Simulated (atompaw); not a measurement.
Ga: variants of one PAW (atompaw) potential

Base potential:

| Property | Result |
| --- | --- |
| Element | Ga |
| Generator | atompaw 4.2.0.5 |
| Type | PAW |
| Functional | PBE |
| Relativity | scalar-relativistic |
| Frozen core | [Ar] |
| Valence charge | 13 |
| Reference configuration | 3d10 4s1 4p2 |
| Partial waves | 4s (bound): rc 2.10 bohr; 4s channel at -0.3 Ry: rc 2.10 bohr; 4p (bound): rc 2.10 bohr; 4p channel at 3.2 Ry: rc 2.10 bohr; 3d (bound): rc 1.25 bohr; 3d channel at 2.15 Ry: rc 1.25 bohr |
| Local potential | troulliermartins scheme with l = 3 at 0 Ry, radius 2.00 bohr |
| Core correction | smooth core density matched at 1.85 bohr |
| Augmentation charge | sinc compensation charge, radius 1.95 bohr; PAW radius 2.10 bohr; waves and projectors: custom rrkj gramschmidtortho |

Cutoffs, loose and tight: the cutoffs (Ry, on a coarse ladder) from which the occupation-weighted sum of valence levels, in a spherical-Bessel basis at the reference potential, stays within 10 and 1 mRy of its value at 400 Ry. They see the waves, projectors and local potential, not the compensation charge or the core. A dash means not determined.

A true bound ghost makes a file unfit for plane-wave use even where its test errors are small: the radial tests pick states by their node count and pass the ghost by.

| change | outcome | cutoff, loose | cutoff, tight | bound ghosts |
| --- | --- | --- | --- | --- |
| base | generated | 80 Ry | 140 Ry | none |
| wave 4s channel at -0.3 Ry: rc 2.10 bohr becomes 4s channel at -0.3 Ry: rc 1.74 bohr | generated | 80 Ry | 140 Ry | none |
| core correction smooth core density matched at 0.90 bohr | generated | 80 Ry | 140 Ry | none |
| wave 4p channel at 3.2 Ry: rc 2.10 bohr becomes 4p channel at 1.16 Ry: rc 2.10 bohr | generated | 80 Ry | 140 Ry | none |
| all radii scaled by about 0.79 (s 1.66, p 1.66, d 1.00 bohr); local potential troulliermartins scheme with l = 3 at 0 Ry, radius 1.58 bohr; augmentation sinc compensation charge, radius 1.54 bohr; PAW radius 1.66 bohr; waves and projectors: custom rrkj gramschmidtortho; core correction smooth core density matched at 1.46 bohr | generated | 160 Ry | 260 Ry | s |
| augmentation sinc compensation charge, radius 1.64 bohr; PAW radius 2.10 bohr; waves and projectors: custom rrkj gramschmidtortho | generated | 80 Ry | 140 Ry | none |
| local potential vpsmatchnc scheme with l = 3 at 0 Ry, radius 2.00 bohr | generated | 80 Ry | 140 Ry | none |
| wave 4s channel at -0.3 Ry: rc 2.10 bohr becomes 4s channel at -0.3 Ry: rc 1.50 bohr | failed: atompaw: The overlap operator has at least one negative eigenvalue! | – | – | – |
| local potential troulliermartins scheme with l = 3 at 0 Ry, radius 1.02 bohr | failed: atompaw: The overlap operator has at least one negative eigenvalue! | – | – | – |
| wave 4p channel at 3.2 Ry: rc 2.10 bohr becomes 4p channel at 0.21 Ry: rc 2.10 bohr | generated | 80 Ry | 140 Ry | none |
| local potential troulliermartins scheme with l = 3 at 0 Ry, radius 2.08 bohr | generated | 80 Ry | 140 Ry | none |
| all radii scaled by about 0.73 (s 1.54, p 1.54, d 0.92 bohr); local potential troulliermartins scheme with l = 3 at 0 Ry, radius 1.46 bohr; augmentation sinc compensation charge, radius 1.42 bohr; PAW radius 1.54 bohr; waves and projectors: custom rrkj gramschmidtortho; core correction smooth core density matched at 1.36 bohr | generated | 180 Ry | 300 Ry | s, p |
| wave 4s channel at -0.3 Ry: rc 2.10 bohr becomes 4s channel at -0.3 Ry: rc 1.06 bohr | failed: atompaw: The overlap operator has at least one negative eigenvalue! | – | – | – |

Timing: 13 timed runs behind this (3 unconverged or failed) lasted 9 to 12 s of wall time each (median 9.8 s), on one thread (processor not recorded).
